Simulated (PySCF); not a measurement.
These 2 structures share the formula C7H9Cl3Zr (singlet state). Theory: PySCF 2.14.0, PBE0-D3(BJ)/def2-SVP geometry optimisation, gas phase, def2 core potentials past Kr. One conformer each; no zero-point energy, no entropy. No frequencies were run at this level. Point groups hold within 0.08 Å.

Question: Rank from lowest to highest electronic energy at this level (kJ/mol).
A. Zr(C5H4Et)Cl3, `CC[c-]12->[Zr+]345([Cl])([Cl])([Cl])<-[cH]([cH]->3[cH]->41)[cH]->52`
B. `C[c]12->[Zr+]345([Cl])([Cl])([Cl])<-[cH]1[cH]->3[c-]->4(C)[cH]->52` (Zr(1,3-C5H3Me2)Cl3)

Answer: B (0.0), A (20.3).

```
                                                             SMILES       E (Eh)  E rel (kJ/mol)  dipole (D)  point group        A, B, C (MHz)
 C[c]12->[Zr+]345([Cl])([Cl])([Cl])<-[cH]1[cH]->3[c-]->4(C)[cH]->52  -1698.72928             0.0        4.81      near Cs  619.5, 611.8, 497.8
CC[c-]12->[Zr+]345([Cl])([Cl])([Cl])<-[cH]([cH]->3[cH]->41)[cH]->52  -1698.72154            20.3        4.65           C1  771.2, 457.2, 440.6
```

Question: How do the relative energies change in single points at KT2/pcSseg-1 (def2-TZVP on Zr) (no added dispersion term) on the same geometries?

Answer: 
```csv
SMILES,PBE0-D3(BJ)/def2-SVP (kJ/mol),KT2/pcSseg-1 (def2-TZVP on Zr) (kJ/mol),shift
C[c]12->[Zr+]345([Cl])([Cl])([Cl])<-[cH]1[cH]->3[c-]->4(C)[cH]->52,0.0,0.0,0.0
CC[c-]12->[Zr+]345([Cl])([Cl])([Cl])<-[cH]([cH]->3[cH]->41)[cH]->52,20.3,17.4,-2.9
```

Each column counts from its own lowest isomer. The order is unchanged; the largest shift is 2.9 kJ/mol.

Wall time of the runs with 20 atoms in the input: KT2/pcSseg-1 Zr:def2-TZVP NMR shielding (2 runs), 1.9 to 4.1 min each; PBE0-D3(BJ)/def2-SVP geometry optimisation (2 runs), 6.2 to 23 min each. They ran on one thread of Arm Neoverse N1 or Arm Neoverse V2. This isn't a like-for-like benchmark. The hosts were shared with other jobs, which can slow a run.
